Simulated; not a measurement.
The numbers below are computed, except where a source is named.
Ionisation ladder of actinium, from Ac25+ to Ac46+. Each ion is in the ground configuration listed by NIST, and IE = E(next ion) - E(this ion). Level of theory: scalar-relativistic Kohn-Sham, SCAN, spin-polarised, spherical densities, finite nucleus; open shells are filled with parallel spins first (spin-orbit coupling, left out, can overturn this in heavy ions); meta-GGA in the generalised Kohn-Sham scheme; Fermi nuclear charge, rms radius 5.6697 fm (a radial shooting solver on a logarithmic mesh with Libxc functionals).

species           configuration  E (hartree)  IE, Delta-SCF (eV)  -e(HOMO) (eV)     HOMO  <r> HOMO (bohr)  IE, NIST (eV)    kind  error (eV)
Ac25+    [Kr] 4d10 4f14 5s2 5p2  -25441.3706              733.13         718.38    5p up            0.718            780  theory       -46.9
Ac26+    [Kr] 4d10 4f14 5s2 5p1  -25414.4287              763.10         749.31    5p up            0.712            820  theory       -56.9
Ac27+        [Kr] 4d10 4f14 5s2  -25386.3851              897.72         883.31       5s            0.655            920  theory       -22.3
Ac28+        [Kr] 4d10 4f14 5s1  -25353.3946              933.94         919.42    5s up            0.650            950  theory       -16.1
Ac29+            [Kr] 4d10 4f14  -25319.0729              1092.6         1064.2       4f            0.361           1030  theory       +62.6
Ac30+            [Kr] 4d10 4f13  -25278.9207              1150.7         1121.8  4f down            0.356           1100  theory       +50.7
Ac31+            [Kr] 4d10 4f12  -25236.6339              1209.7         1180.4  4f down            0.352           1170  theory       +39.7
Ac32+            [Kr] 4d10 4f11  -25192.1771              1269.7         1239.9  4f down            0.348           1240  theory       +29.7
Ac33+            [Kr] 4d10 4f10  -25145.5161              1330.6         1300.4  4f down            0.345           1310  theory       +20.6
Ac34+             [Kr] 4d10 4f9  -25096.6181              1392.3         1361.7  4f down            0.341           1380  theory       +12.3
Ac35+             [Kr] 4d10 4f8  -25045.4515              1454.9         1423.9  4f down            0.338           1460  theory        -5.1
Ac36+             [Kr] 4d10 4f7  -24991.9862              1539.9         1507.7    4f up            0.332           1530  theory        +9.9
Ac37+             [Kr] 4d10 4f6  -24935.3972              1605.8         1573.2    4f up            0.329           1610  theory        -4.2
Ac38+             [Kr] 4d10 4f5  -24876.3856              1672.6         1639.6    4f up            0.326           1680  theory        -7.4
Ac39+             [Kr] 4d10 4f4  -24814.9188              1740.3         1706.8    4f up            0.323           1750  theory        -9.7
Ac40+             [Kr] 4d10 4f3  -24750.9655              1808.7         1774.9    4f up            0.320           1820  theory       -11.3
Ac41+             [Kr] 4d10 4f2  -24684.4957              1878.0         1843.8    4f up            0.317           1900  theory       -22.0
Ac42+             [Kr] 4d10 4f1  -24615.4803              1948.0         1913.5    4f up            0.314           1970  theory       -22.0
Ac43+                 [Kr] 4d10  -24543.8917              2320.5         2289.5       4d            0.335           2298  theory       +22.5
Ac44+                  [Kr] 4d9  -24458.6138              2386.4         2355.2  4d down            0.333           2362  theory       +24.4
Ac45+                  [Kr] 4d8  -24370.9139              2452.6         2421.3  4d down            0.331           2430  theory       +22.6
Ac46+                  [Kr] 4d7  -24280.7824              2518.9         2487.5  4d down            0.329           2503  theory       +15.9

Reference values: NIST Atomic Spectra Database (exp. = measured, semi-emp. = semi-empirical, theory = theoretical value adopted there). The ionisation energy per charge of the ion left behind rises most, in proportion, at Ac43+ ([Kr] 4d10), from 45.303 to 52.739 eV. Open shells are spherical and high-spin; term and fine-structure splittings are not resolved. Spin-orbit splitting is averaged out at the scalar-relativistic level.

Cost: 23 timed runs behind this took 0.15 to 0.23 s of wall time each (median 0.18 s), on one thread (processor not recorded).
